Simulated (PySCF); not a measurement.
Species: `FC(F)(F)SC1=CCCC1`. The columns A, B, C and D hold Mulliken, IAO, Hirshfeld and ESP-fitted charges (e) of one PBE0/pcSseg-1 density (PySCF), in a shuffled order. Coordinates in Å (GFN2-xTB); the density's dipole moment is (-2.33, -0.42, 0.24) D.

```
atom       x       y       z       A       B       C       D
  F1   3.146  -0.660   0.385  -0.251  -0.084  -0.138  -0.271
  C2   2.907   0.474  -0.279  +0.666  +0.247  +0.383  +0.706
  F3   4.043   0.834  -0.868  -0.245  -0.085  -0.095  -0.263
  F4   2.616   1.404   0.632  -0.248  -0.083  -0.135  -0.268
  S5   1.603   0.297  -1.537  +0.175  +0.013  -0.135  +0.158
  C6   0.193  -0.009  -0.512  -0.431  -0.029  -0.070  -0.124
  C7   0.123  -0.275   0.783  -0.058  -0.068  -0.253  -0.176
  C8  -1.300  -0.492   1.205  -0.167  -0.066  +0.193  -0.260
  C9  -2.124  -0.006   0.000  -0.228  -0.060  -0.343  -0.256
 C10  -1.149  -0.012  -1.187  -0.112  -0.072  +0.161  -0.267
 H11   0.931  -0.357   1.486  +0.092  +0.037  +0.159  +0.159
 H12  -1.538   0.054   2.119  +0.132  +0.044  +0.002  +0.144
 H13  -1.464  -1.555   1.402  +0.136  +0.041  +0.007  +0.141
 H14  -2.993  -0.633  -0.184  +0.124  +0.043  +0.082  +0.143
 H15  -2.471   1.011   0.183  +0.132  +0.042  +0.108  +0.142
 H16  -1.276   0.850  -1.842  +0.138  +0.041  +0.028  +0.147
 H17  -1.253  -0.913  -1.797  +0.144  +0.041  +0.045  +0.145
```

Problem. Which column most likely holds the ESP-fitted charges?

Solution. C. Σ q r misses the density's dipole by 0.05 D (C), 1.40 D (B), 1.99 D (D), 2.38 D (A). Charges fitted to the outside potential are the only set here that is tied to the molecule's multipoles.

Problem. And the Hirshfeld charges?

Solution. B. The mean sizes are 0.064 e (B), 0.137 e (C), 0.205 e (A), 0.222 e (D), and Hirshfeld charges are commonly the smallest of these schemes.

As computed, A = Mulliken, B = Hirshfeld, C = ESP-fitted, D = IAO. Hydrogens on carbon: Mulliken +0.09 to +0.14, Hirshfeld +0.04 to +0.04, ESP-fitted 0.00 to +0.16, IAO +0.14 to +0.16 e.

The Hirshfeld scheme divides the density at each point in proportion to the densities of the neutral, spherically averaged free atoms. The IAO scheme counts the electrons in orthogonalised intrinsic atomic orbitals, a minimal basis polarised so that it spans the occupied orbitals exactly.

The structure is a single GFN2-xTB conformer in the gas phase; no vibrational or solvent corrections.

The run behind these numbers computed NMR shieldings as well. Cost: about 1.7 min of CPU time on one thread; the machine was shared, so the figure is rough.
